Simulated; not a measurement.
Reactions of CH5FGaNSi, SMILES `F[SiH2]N=[CH][GaH2]`.

Program: an electronic-structure code. Geometries: PBE0-D4/def2-TZVP. ΔE: electronic, gas phase. CCSD(T)/CBS is the MP2 limit (def2-TZVPP, def2-QZVPP) plus CCSD(T) − MP2 in def2-TZVPP, frozen cores. This one scheme is used for every species. Double bonds are as drawn, so ΔE can hold a change between cis and trans. DFT in def2-TZVPP. For Ga outer-core shells are correlated without core-valence functions, which leaves a few kJ/mol of doubt a bond. Scalar relativity is left out up to krypton. One conformer a species, not always the lowest. Close contacts that the SMILES don't draw, and that count in the energies: Ga···N 2.25 Å in `F[SiH2]/N=[CH]/[GaH2]`.

```tsv
reaction	CCSD(T)/CBS(def2) (kcal/mol)
`F[SiH2]/N=[CH]/[GaH2]` + `[OH][AlH2]` → `[AlH2][O][GaH2]` + `C=N[SiH2]F`	?
`F[SiH2]/N=[CH]/[GaH2]` + `OCC(F)(F)F` → `FC(F)(F)C[O][GaH2]` + `C=N[SiH2]F`	-20.4
`F[SiH2]/N=[CH]/[GaH2]` + CH₃OH → `C[O][GaH2]` + `C=N[SiH2]F`	?
`F[SiH2]/N=[CH]/[GaH2]` + `C[Si](C)(C)F` → `C[Si](C)(C)[GaH2]` + `F/C=N/[SiH2]F`	38.3
`F[SiH2]/N=[CH]/[GaH2]` + H–F → `[F][GaH2]` + `C=N[SiH2]F`	-25.0
`F[SiH2]/N=[CH]/[GaH2]` + `[AlH2][SiH2][SiH3]` → `[AlH2][SiH2][SiH2][GaH2]` + `C=N[SiH2]F`	-9.3
```

Task: Fill in the missing values. (Best estimate.)

Result: Computed: `F[SiH2]/N=[CH]/[GaH2]` + `[OH][AlH2]` → `[AlH2][O][GaH2]` + `C=N[SiH2]F`: -22.0 kcal/mol; `F[SiH2]/N=[CH]/[GaH2]` + CH₃OH → `C[O][GaH2]` + `C=N[SiH2]F`: -18.7 kcal/mol.

Largest T1 diagnostic: 0.015, for `C[O][GaH2]`.

Wall times of runs on species here (2 to 16 atoms): PBE0-D4/def2-TZVPP single point (15 runs), 0.15 to 6 s each on 2 to 4 threads, plus one NVIDIA H100 GPU for one of the runs; PBE0-D4/def2-TZVP vibrational analysis (13 runs), 1.2 s to 4.6 min each on 2 to 4 threads. They ran on various AMD EPYC, Arm Neoverse and Intel Xeon processors (where recorded). Some hosts and some GPUs were shared, so the times are rough. The program was a development build.
